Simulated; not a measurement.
Reaction (redistribution): `O[CH]([SiH3])[SnH3]` + `CS[SiH2]S` → `S[SiH2][SnH3]` + `CSC(O)[SiH3]`

Program: an electronic-structure code. Geometries: PBE0-D4/def2-TZVP. ΔE: electronic, gas phase. CCSD(T)/CBS is the MP2 limit (def2-TZVPP, def2-QZVPP) plus CCSD(T) − MP2 in def2-TZVPP, frozen cores. DFT in def2-TZVPP. def2 core potentials past Kr. For Sn outer-core shells are correlated without core-valence functions, which leaves a few kJ/mol of doubt a bond. Each species was taken in one conformer, which may not be the lowest.

`O[CH]([SiH3])[SnH3]`:

Z-matrix (Å, degrees):
```
C
Si 1 1.879
Sn 1 2.183 2 111.0
O 1 1.423 2 108.6 3 -122.6
H 1 1.100 2 108.0 3 116.2
H 2 1.486 1 110.3 3 61.2
H 2 1.489 1 107.1 3 -57.3
H 2 1.487 1 111.8 3 -177.1
H 3 1.714 1 105.1 2 -160.8
H 3 1.706 1 111.1 2 -42.8
H 3 1.709 1 111.9 2 80.3
H 4 0.961 1 109.3 2 -177.2
```

`CS[SiH2]S`:

Cartesian coordinates in Å:
```
C -0.779 0.766 -1.331
S 0.966 0.378 -1.017
Si 0.873 -0.080 1.049
S -0.466 -1.680 1.515
H -1.418 -0.061 -1.023
H -0.879 0.917 -2.406
H -1.074 1.679 -0.814
H 0.330 1.047 1.850
H 2.272 -0.388 1.431
H 0.174 -2.578 0.747
```

`S[SiH2][SnH3]`:

```xyz
9

S     0.382   -2.441   -0.510
Si   -0.888   -0.779   -0.035
Sn    0.492    1.331    0.425
H     1.031   -1.814   -1.506
H    -1.882   -0.531   -1.114
H    -1.617   -1.217    1.183
H     1.547    1.606   -0.892
H    -0.498    2.711    0.615
H     1.432    1.133    1.834
```

`CSC(O)[SiH3]`:

Z-matrix (Å, degrees):
```
C
S 1 1.800
H 1 1.091 2 107.0
H 1 1.089 2 110.2 3 -118.5
H 1 1.091 2 111.1 3 118.9
C 2 1.782 1 100.6 3 176.9
Si 6 1.904 2 107.6 1 166.3
O 6 1.423 2 110.0 1 -71.0
H 6 1.100 2 107.4 1 49.1
H 7 1.485 6 110.6 2 -75.3
H 7 1.490 6 106.9 2 166.0
H 7 1.483 6 110.4 2 47.3
H 8 0.963 6 108.2 2 178.8
```

| level | ΔE (eV) |
| --- | --- |
| PBE-D4 | 0.42 |
| CCSD(T)/def2-TZVPP | 0.52 |

**Question.** What does CCSD(T)/CBS give? (Best estimate.)

**Answer.** The program gave: +0.52 eV. The listed levels differ from it by -0.10, 0.00 eV.

Largest T1 diagnostic among the species: 0.013.

The D4 term adds +0.03 eV with B3LYP and +0.02 eV with PBE0; it sums over pairs of atoms, weighted by their polarisabilities, and B3LYP, whose exchange is more repulsive, gets the larger term.

B3LYP here is the variant with VWN-RPA as its local correlation; programs differ in this.

CCSD(T)/CBS has its own doubt, a few kJ/mol and more with outer-core shells, so smaller differences from it don't rank the levels.

Wall-clock times of runs on species here (9 to 13 atoms): PBE-D4/def2-TZVPP single point (4 runs), 2.6 to 3.7 s each on 2 to 4 threads; PBE0-D4/def2-TZVPP single point (4 runs), 3.2 to 4.4 s each on 2 to 4 threads; MP2/def2-QZVPP single point (4 runs), 24 to 34 s each on 2 to 4 threads; PBE0-D4/def2-TZVP relaxation (4 runs), 36 to 57 s each on 2 to 4 threads; PBE0-D4/def2-TZVP vibrational analysis (2 runs), 2.7 min each on 2 threads; CCSD(T)/def2-TZVPP single point (4 runs), 2.2 to 4.8 min each on 2 to 4 threads. They ran on various AMD EPYC and Arm Neoverse processors. The hosts were shared with other jobs. The program was a development build.
